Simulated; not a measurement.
Reactions of ClGeH₅OSi, SMILES `Cl[SiH2][O][GeH3]`.

Computed with an electronic-structure code on PBE0-D4/def2-TZVP structures; ΔE is electronic, products minus reactants. CBS: MP2 limit from def2 TZ/QZ plus the TZ coupled-cluster correction, frozen cores. This one scheme is used for every species. Functionals use def2-TZVPP. B3LYP here is the variant with VWN-RPA as its local correlation; programs differ in this. For Ge outer-core shells are correlated without core-valence functions, which leaves a few kJ/mol of doubt a bond. Scalar relativity is left out up to krypton. One conformer a species, not always the lowest.

```json
{"reaction": "`Cl[SiH2][O][GeH3]` + `C[NH][Al]([F])[F]` → `F[SiH2][O][GeH3]` + `C[NH][Al]([F])[Cl]`", "B3LYP-D4 (kJ/mol)": "-23", "CCSD/CBS(def2) (kJ/mol)": "-25", "HF/CBS(def2) (kJ/mol)": "-35"}
{"reaction": "`Cl[SiH2][O][GeH3]` + `OC(F)[SiH3]` → `O[SiH2][O][GeH3]` + `FC([SiH3])Cl`", "B3LYP-D4 (kJ/mol)": "4", "CCSD/CBS(def2) (kJ/mol)": "2", "HF/CBS(def2) (kJ/mol)": "9"}
{"reaction": "`Cl[SiH2][O][GeH3]` + `C=C[SiH](N)Cl` → `C=C[SiH](Cl)N[SiH2]Cl` + `[OH][GeH3]`", "B3LYP-D4 (kJ/mol)": "56", "CCSD/CBS(def2) (kJ/mol)": "58", "HF/CBS(def2) (kJ/mol)": "71"}
{"reaction": "`Cl[SiH2][O][GeH3]` + H–F → `F[SiH2]Cl` + `[OH][GeH3]`", "B3LYP-D4 (kJ/mol)": "-17", "CCSD/CBS(def2) (kJ/mol)": "-15", "HF/CBS(def2) (kJ/mol)": "-23"}
{"reaction": "`Cl[SiH2][O][GeH3]` + `O[SiH](O)S[SiH](O)Cl` → `O[SiH](O)S[SiH2]Cl` + `O[SiH](Cl)[O][GeH3]`", "B3LYP-D4 (kJ/mol)": "-7", "CCSD/CBS(def2) (kJ/mol)": "-10", "HF/CBS(def2) (kJ/mol)": "-13"}
{"reaction": "`Cl[SiH2][O][GeH3]` + `OC(Cl)C[SiH3]` → `O[CH](Cl)[GeH3]` + `[SiH3]CO[SiH2]Cl`", "B3LYP-D4 (kJ/mol)": "142", "CCSD/CBS(def2) (kJ/mol)": "150", "HF/CBS(def2) (kJ/mol)": "160"}
{"reaction": "`Cl[SiH2][O][GeH3]` + `N[Si](Cl)(Cl)Cl` → `Cl[SiH2]N[Si](Cl)(Cl)Cl` + `[OH][GeH3]`", "B3LYP-D4 (kJ/mol)": "55", "CCSD/CBS(def2) (kJ/mol)": "58", "HF/CBS(def2) (kJ/mol)": "75"}
{"reaction": "`Cl[SiH2][O][GeH3]` + H₂S → `S[SiH2][O][GeH3]` + HCl", "B3LYP-D4 (kJ/mol)": "42", "CCSD/CBS(def2) (kJ/mol)": "43", "HF/CBS(def2) (kJ/mol)": "55"}
{"reaction": "`Cl[SiH2][O][GeH3]` + `O[SiH2]C#C[SiH2]F` → `F[SiH2]C#C[SiH2]Cl` + `O[SiH2][O][GeH3]`", "B3LYP-D4 (kJ/mol)": "1", "CCSD/CBS(def2) (kJ/mol)": "0", "HF/CBS(def2) (kJ/mol)": "2"}
{"reaction": "`Cl[SiH2][O][GeH3]` + chlorotrimethylsilane → `Cl[SiH](Cl)[O][GeH3]` + trimethylsilane", "B3LYP-D4 (kJ/mol)": "7", "CCSD/CBS(def2) (kJ/mol)": "8", "HF/CBS(def2) (kJ/mol)": "11"}
```

**Question.** Give the CCSD(T)/CBS values in the same order. (An estimate is asked.)

**Answer.** The calculation gave: -24, 1, 56, -13, -8, 150, 56, 41, 0, 8 kJ/mol.

Largest T1 diagnostic: 0.012, for `O[SiH2]C#C[SiH2]F`.

Wall times of runs on species here (2 to 14 atoms): PBE0-D4/def2-TZVPP single point (28 runs), 0.15 to 15 s each on 2 to 4 threads, plus one NVIDIA H100 GPU for 3 of the runs; B3LYP-D4/def2-TZVPP single point (28 runs), 0.25 to 22 s each on 2 to 4 threads, plus one NVIDIA H100 GPU for 3 of the runs; PBE0-D4/def2-TZVP relaxation (28 runs), 0.6 s to 5.7 min each on 2 to 4 threads, plus one NVIDIA H100 GPU for 4 of the runs; CCSD(T)/def2-TZVPP single point (28 runs), 0.25 s to 16 min each on 2 to 4 threads, plus one NVIDIA H100 GPU for 6 of the runs; PBE0-D4/def2-TZVP vibrational analysis (23 runs), 1.2 s to 7.6 min each on 2 to 4 threads, plus one NVIDIA H100 GPU for one of the runs. They ran on various AMD EPYC, Arm Neoverse and Intel Xeon processors (where recorded). Some hosts and some GPUs were shared, and the program was a development build.
